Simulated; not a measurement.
Reaction: BHSCl (SMILES B(Cl)[S], doublet) → BHSCl (SMILES S[B]Cl, doublet)
Each species at its own B3LYP-D3(BJ)/def2-TZVP minimum, one conformer.

Total energies in hartree. Open shells are spin-unrestricted; no spin-orbit coupling. Correlated methods leave the cores frozen. No relativity.

| species | HF/cc-pV(T+d)Z | CCSD(T)/cc-pV(T+d)Z | HF/cc-pV(Q+d)Z | CCSD(T)/cc-pV(Q+d)Z | CCSD(T)/cc-pV(D+d)Z | CCSDT(Q)/cc-pV(D+d)Z |
|---|---|---|---|---|---|---|
| 1: BHSCl (SMILES [S]BCl, doublet) | -882.38854 | -882.88174 | -882.39685 | -882.92764 | -882.73184 | -882.73384 |
| 2: BHSCl (SMILES S[B]Cl, doublet) | -882.35563 | -882.85436 | -882.36413 | -882.90153 | -882.70344 | -882.70553 |

**Question.** Work out the isomerisation energy (0 K, harmonic B3LYP-D3(BJ) zero-point energies) in kJ/mol: take Hartree-Fock from cc-pV(Q+d)Z, extrapolate the CCSD(T) correlation energy as X^-3 (X = 3, 4), and add CCSDT(Q) - CCSD(T) in cc-pV(D+d)Z. The further terms named in the bracket sum to -0.00068 hartree. 1 hartree = 2625.5 kJ/mol.

**Answer.** 
Species 1: correlation (64·(-0.53079) - 27·(-0.49320))/37 = -0.55822; step -0.00200; E1 = -882.39685 + (-0.55822) + (-0.00200) = -882.95707
Species 2: correlation (64·(-0.53740) - 27·(-0.49873))/37 = -0.56562; step -0.00209; E2 = -882.36413 + (-0.56562) + (-0.00209) = -882.93184
-1·E1 +1·E2 -0.00068 = 0.02455 hartree = 64.4 kJ/mol.
